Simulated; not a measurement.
Conformers of C2H7FOSSi (`CO[SiH](F)SC`), each relaxed with PBE0-D4/def2-TZVP. CBS adds the triple-zeta coupled-cluster correction to the MP2 limit.

Not all of them had a frequency check.

Conformer A:

Z-matrix (Å, degrees):
```
C
O 1 1.414
H 1 1.093 2 110.4
H 1 1.094 2 111.6 3 121.3
H 1 1.090 2 108.0 3 -119.0
Si 2 1.617 1 127.4 3 -79.3
S 6 2.113 2 109.4 1 -54.4
F 6 1.600 2 111.6 1 64.8
H 6 1.474 2 107.4 1 -179.1
C 7 1.820 6 99.1 2 168.7
H 10 1.089 7 106.5 6 179.6
H 10 1.088 7 110.8 6 -61.6
H 10 1.090 7 111.2 6 61.3
```

Conformer B:

Cartesian coordinates in Å:
```
C -0.106 -2.462 0.641
O 0.881 -1.463 0.787
Si 0.887 -0.016 0.060
F 2.228 0.696 0.529
S -0.831 1.066 0.632
C -0.731 2.415 -0.584
H -1.094 -2.092 0.931
H -0.154 -2.823 -0.392
H 0.163 -3.296 1.290
H 0.955 -0.095 -1.419
H 0.020 3.145 -0.290
H -0.508 2.030 -1.580
H -1.709 2.893 -0.605
```

Q: Which is lowest in electronic energy at CCSD(T)/CBS (frozen core, def2 sets), and by how much? (Estimate.)

A: The calculation gave: A; B lies 4.2 kJ/mol higher.

Q: Give the energies relative to A (kJ/mol) with PBE-D4/def2-TZVPP, B3LYP/def2-TZVPP, CCSD/def2-TZVPP, MP2/def2-QZVPP, SCS-MP2/def2-QZVPP, MP2/CBS(def2), CCSD/CBS(def2). (Best estimate.)

A: Computed: 
```json
{"level": "PBE-D4/def2-TZVPP", "B": "4.3"}
{"level": "B3LYP/def2-TZVPP", "B": "4.4"}
{"level": "CCSD/def2-TZVPP", "B": "4.1"}
{"level": "MP2/def2-QZVPP", "B": "4.2"}
{"level": "SCS-MP2/def2-QZVPP", "B": "4.3"}
{"level": "MP2/CBS(def2)", "B": "4.3"}
{"level": "CCSD/CBS(def2)", "B": "4.2"}
```

B3LYP here is the variant with VWN-RPA as its local correlation; programs differ in this.

Wall-clock times of runs on species here (13 atoms): PBE0-D4/def2-TZVPP single point (2 runs), 3.3 to 14 s each; PBE-D4/def2-TZVPP single point (2 runs), 3.8 to 16 s each; MP2/def2-QZVPP single point (2 runs), 9.5 to 17 s each; CCSD(T)/def2-TZVPP single point (2 runs), 13 to 19 s each; PBE0-D4/def2-TZVP relaxation (2 runs), 32 to 88 s each. They ran on one NVIDIA H100 GPU, with 2 threads of AMD EPYC 7R13. The hosts and some GPUs were shared, so the times are rough. The program was a development build.
